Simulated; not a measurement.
Ts, configuration [Rn] 5f14 6d10 7s2 7p5 (a chosen configuration; the ground configuration is not known). Method: scalar-relativistic Kohn-Sham, PBE, spin-polarised, spherical densities, finite nucleus; open shells are filled with parallel spins first (spin-orbit coupling, left out, can overturn this in heavy ions); Fermi nuclear charge, rms radius 6.13 fm (estimated from 0.836 A^(1/3) + 0.57 fm); computed with a radial shooting solver on a logarithmic mesh with Libxc functionals.

Normalised radial functions P(r) = r R(r), r in bohr:

```
   r/bohr * 7p down (the largest magnitude, 0.674, reaches the edge; | marks zero)
   0.0018                             *
 0.002885                             *
 0.004662                             |*
 0.007475                             | *
  0.01208                             |  *
  0.01937                             |  *
   0.0313                             | *
  0.05018                           * |
  0.08109                        *    |
     0.13                             | *
   0.2101                             |    *
   0.3368                      *      |
   0.5443                             *
   0.8727                             |            *
     1.41                    *        |
    2.261  *                          |
    3.654           *                 |
    5.858                        *    |
    9.467                            *|
```

7p down: eigenvalue -5.868 eV, 5 radial nodes at r = 0.0425, 0.120, 0.266, 0.549, 1.22 bohr, <r> = 2.87 bohr, 90 % of the charge inside 4.27 bohr.

Timing: the run behind this needed 0.48 s of wall time on one thread (processor not recorded).
